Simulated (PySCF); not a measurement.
Ga(H)2(Cl)(MeCN) (C2H5ClGaN), SMILES C(C)#N.[GaH2][Cl] (of its parts, which are bonded in the computed structure), neutral, multiplicity 1.

Coordinates come from a PBE-D3(BJ)/def2-SVP optimisation. The structure was generated by enumeration; whether it is a known compound was not checked.

The numbers are results of TDDFT-PBE/def2-SVPD in PySCF, not measurements.

Vertical excitations. Isolated molecule, no solvent. State labels are in the subgroup Cs.

```json
[
 {"state": "S1", "symmetry": "A\"", "energy (eV)": "4.02", "λ (nm)": "309", "f": "0.000", "main pairs": "HOMO→LUMO 100 %"},
 {"state": "S2", "symmetry": "A'", "energy (eV)": "4.15", "λ (nm)": "299", "f": "0.015", "main pairs": "HOMO→LUMO+1 99 %"},
 {"state": "S3", "symmetry": "A'", "energy (eV)": "4.56", "λ (nm)": "272", "f": "0.016", "main pairs": "HOMO−1→LUMO 99 %"},
 {"state": "S4", "symmetry": "A\"", "energy (eV)": "4.60", "λ (nm)": "270", "f": "0.000", "main pairs": "HOMO−1→LUMO+1 100 %"},
 {"state": "S5", "symmetry": "A\"", "energy (eV)": "5.10", "λ (nm)": "243", "f": "0.000", "main pairs": "HOMO→LUMO+2 100 %"},
 {"state": "S6", "symmetry": "A\"", "energy (eV)": "5.18", "λ (nm)": "239", "f": "0.000", "main pairs": "HOMO−2→LUMO 100 %"},
 {"state": "S7", "symmetry": "A'", "energy (eV)": "5.34", "λ (nm)": "232", "f": "0.022", "main pairs": "HOMO−2→LUMO+1 78 %, HOMO−3→LUMO 21 %"},
 {"state": "S8", "symmetry": "A\"", "energy (eV)": "5.44", "λ (nm)": "228", "f": "0.001", "main pairs": "HOMO−3→LUMO+1 99 %"},
 {"state": "S9", "symmetry": "A'", "energy (eV)": "5.47", "λ (nm)": "226", "f": "0.069", "main pairs": "HOMO−3→LUMO 68 %, HOMO−2→LUMO+1 19 %, HOMO−1→LUMO+2 11 %"},
 {"state": "S10", "symmetry": "A'", "energy (eV)": "5.63", "λ (nm)": "220", "f": "0.045", "main pairs": "HOMO−1→LUMO+2 88 %"},
 {"state": "T1", "symmetry": "A\"", "energy (eV)": "3.98", "λ (nm)": "312", "f": "0", "main pairs": "HOMO→LUMO 100 %"},
 {"state": "T2", "symmetry": "A'", "energy (eV)": "4.06", "λ (nm)": "305", "f": "0", "main pairs": "HOMO→LUMO+1 100 %"},
 {"state": "T3", "symmetry": "A'", "energy (eV)": "4.43", "λ (nm)": "280", "f": "0", "main pairs": "HOMO−1→LUMO 100 %"},
 {"state": "T4", "symmetry": "A\"", "energy (eV)": "4.56", "λ (nm)": "272", "f": "0", "main pairs": "HOMO−1→LUMO+1 100 %"}
]
```
Triplets are in the Tamm–Dancoff approximation, which puts them higher than full response would, so one can lie above its singlet here.
